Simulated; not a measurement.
Reactions of `COCCOC`.

Computed with an electronic-structure code on PBE0-D4/def2-TZVP structures; ΔE is electronic, products minus reactants. CBS: MP2 limit from def2 TZ/QZ plus the TZ coupled-cluster correction, frozen cores. This one scheme is used for every species. Open shells (•) are unrestricted, without spin–orbit coupling. One conformer a species, not always the lowest.

Task: Order these by ΔE at CCSD(T)/CBS, lowest first. (Best estimate.)
A. `COCCOC` + BH₃ → `BCOC` + `COC`
B. `COCCOC` + `O[Si]S` → `CS[Si]O` + `COCCO`
C. `COCCOC` → `[CH2]COC`• + `C[O]`•
D. `COCCOC` → 2 `[CH2]OC`•
E. `COCCOC` + H₂O → `COCCO` + CH₃OH

Result: B (-52.1 kJ/mol), A (-29.5 kJ/mol), E (+7.9 kJ/mol), D (+367.8 kJ/mol), C (+386.7 kJ/mol).

Largest T1 diagnostic: 0.019, for `C[O]`•.

Wall-clock times of runs on species here: PBE0-D4/def2-TZVP vibrational analysis (10 runs), 0.8 s to 6.3 min each. They ran on 2 to 4 threads of AMD EPYC 7R13 or Arm Neoverse V1 (where recorded), plus one NVIDIA H100 GPU for one of the runs. Some shared hosts and GPUs; development build.
